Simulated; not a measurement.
Lr+, configuration [Rn] 5f14 7s2. Calculated with a radial shooting solver on a logarithmic mesh with Libxc functionals: scalar-relativistic Kohn-Sham, r2SCAN, spin-polarised, spherical densities, finite nucleus; meta-GGA in the generalised Kohn-Sham scheme; Fermi nuclear charge, rms radius 5.95 fm (estimated from 0.836 A^(1/3) + 0.57 fm).

Normalised radial functions P(r) = r R(r), r in bohr:

r              6p
0.001473   0.0064
0.002029   0.0105
0.002772   0.0169
0.003817   0.0271
0.005215   0.0423
0.007181   0.0652
0.009811   0.0957
0.01351    0.1336
0.01846    0.1689
0.02542    0.1838
0.03473    0.1476
0.04782    0.0326
0.06533   -0.1349
0.08997   -0.2490
0.1229    -0.1474
0.1693     0.1685
0.2312     0.3460
0.3185     0.0434
0.4351    -0.4349
0.5991    -0.3710
0.8185     0.3066
1.127      0.8942
1.54       0.9009
2.121      0.5327
2.897      0.2005
3.99       0.0454
5.451      0.0057
7.506      0.0003
10.25      0.0000

6p: eigenvalue -38.774 eV, 4 radial nodes at r = 0.0510, 0.145, 0.327, 0.722 bohr, <r> = 1.50 bohr, 90 % of the charge inside 2.17 bohr.

Run time: the run behind this needed 0.28 s on one thread (processor not recorded).
